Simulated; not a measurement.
C2H9BFN, SMILES `C[B-](C)([NH3+])F`. The species carries charge 0 and has multiplicity 1. All single points use the PBE0-D4/def2-TZVP geometry. It is one conformer, not always the lowest.

```xyz
14

C    -0.919   -1.113   -0.591
B    -0.180   -0.085    0.396
C     1.392   -0.307    0.632
N    -0.334    1.434   -0.314
F    -0.889    0.123    1.598
H    -0.892   -2.118   -0.159
H    -0.447   -1.187   -1.578
H    -1.977   -0.869   -0.745
H     1.555   -1.264    1.136
H     1.838    0.462    1.276
H     1.973   -0.343   -0.297
H     0.127    1.483   -1.217
H     0.072    2.135    0.299
H    -1.319    1.650   -0.437
```

(1) What is the dipole moment at B3LYP/def2-TZVPP? (An estimate is asked.)

(2) And with PBE, r2SCAN, ωB97M-V? (Best estimate.)

(3) Give the Mulliken charges with B3LYP, PBE, ωB97M-V in def2-TZVPP. (Estimate.)

## Answers

(1) The calculation gave: 5.07 D, with components (0.20, 4.05, -3.05) D in this frame, pointing from negative to positive charge.

(2) The program gave: PBE 4.98 D, r2SCAN 5.06 D, ωB97M-V 5.09 D.

(3) Computed: 
```tsv
atom	B3LYP	PBE	ωB97M-V
C1	-0.38	-0.40	-0.43
B2	0.33	0.25	0.24
C3	-0.38	-0.40	-0.43
N4	-0.13	-0.14	-0.07
F5	-0.36	-0.31	-0.34
H6	0.09	0.09	0.11
H7	0.06	0.07	0.09
H8	0.06	0.07	0.09
H9	0.09	0.09	0.11
H10	0.06	0.07	0.09
H11	0.06	0.07	0.09
H12	0.16	0.17	0.15
H13	0.17	0.19	0.16
H14	0.17	0.19	0.16
```

B3LYP here is the variant with VWN-RPA as its local correlation; programs differ in this.

Wall-clock times of runs on this molecule (14 atoms): PBE0-D4/def2-TZVPP single point, 3.1 s; B97M-V/def2-TZVPP single point, 9 s; wB97M-V/def2-TZVPP single point, 13 s; PBE0-D4/def2-TZVP relaxation, 20 s; PBE0-D4/def2-TZVP vibrational analysis, 3.4 min. They ran on 4 threads of Arm Neoverse V1. The hosts were shared with other jobs. The program was a development build.
